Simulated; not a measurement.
An input meant for TiF2Cl2 (TiCl₂F₂) (charge 0, singlet).

```yaml
crystal:
  periodic: [false, false, false]
  atoms:
    - {symbol: Ti, position_ang: [0.148432, -0.000394, 0.103997]}
    - {symbol: F, position_ang: [0.181138, -0.027241, 3.369938]}
    - {symbol: F, position_ang: [3.229357, 0.016191, -0.980340]}
    - {symbol: Cl, position_ang: [-1.788114, 3.381073, -1.219150]}
    - {symbol: Cl, position_ang: [-1.770794, -3.369628, -1.274445]}
basis:
  gaussian: {orbitals: ANO-RCC-VTZP}
hamiltonian: {xc: {name: RPBE}, dispersion: d3bj}
scf: {lower_state_search: full}
output: {forces: true}
```

```sh
$ dft run in.yaml --threads 4 --pin off --events-out ev --progress --plain --max-ram 3916MiB
```

Shortened log:

```
Functional definition: RPBE
1595 factors; their error is unknown
mean field evaluation 1: about -53738.4133 eV, gradient 9.6e1 eV
mean field evaluation 2: about -51443.0182 eV, gradient 9.0e2 eV
mean field evaluation 4: about -51965.6340 eV, gradient 8.2e2 eV
mean field evaluation 8: about -53768.9113 eV, gradient 1.3e2 eV
mean field evaluation 16: about -53786.5455 eV, gradient 1.3e-3 eV
mean field evaluation 32: about -53774.0088 eV, gradient 7.6e1 eV
mean field evaluation 64: about -53786.5376 eV, gradient 5.7e-1 eV
mean field evaluation 96: about -53782.9688 eV, gradient 2.4e1 eV
mean field evaluation 128: about -53785.1926 eV, gradient 1.5e1 eV
mean field evaluation 160: about -53786.5373 eV, gradient 2.0e-1 eV
mean field evaluation 192: about -53785.0777 eV, gradient 3.8e0 eV
mean field evaluation 224: about -53785.5514 eV, gradient 3.0e0 eV
mean field evaluation 256: about -53780.7730 eV, gradient 4.3e1 eV
mean field -53786.54551384 eV, -1976.6190898038 hartree, gradient 2.4e-6 eV, S^2 0.000000; 12 other end points of the search recorded, 0 dependent functions left out
reference -53786.54559767 eV, -1976.6190928845 hartree; 37, 37 occupied and 150, 150 virtual orbitals, 1595 factors
Total energy: -53786.79632870 eV, -1976.6283070797 hartree
Relativity: scalar
Atom 0 at     0.148432    -0.000394     0.103997 Å, force     0.916596    -0.003140     0.642225 eV/Å
Atom 1 at     0.181138    -0.027241     3.369938 Å, force    -0.053808     0.015097    -1.845912 eV/Å
Atom 2 at     3.229357     0.016191    -0.980340 Å, force    -1.753402    -0.009119     0.579669 eV/Å
Atom 3 at    -1.788114     3.381073    -1.219150 Å, force     0.447388    -0.808897     0.305401 eV/Å
Atom 4 at    -1.770794    -3.369628    -1.274445 Å, force     0.443226     0.806058     0.318617 eV/Å
Dipole moment:    -0.428056     0.001487    -0.299924 e Å
```

Task: Something in this input is off. What?

Result: The coordinates are in bohr but typed as ångström. Self-consistency was reached. The result belongs to that input, not to the species as meant.

Timing: the calculation behind this (5 atoms in its input) took 39 s of wall time on 4 threads of Arm Neoverse V2. The host was shared, and the program was a development build.
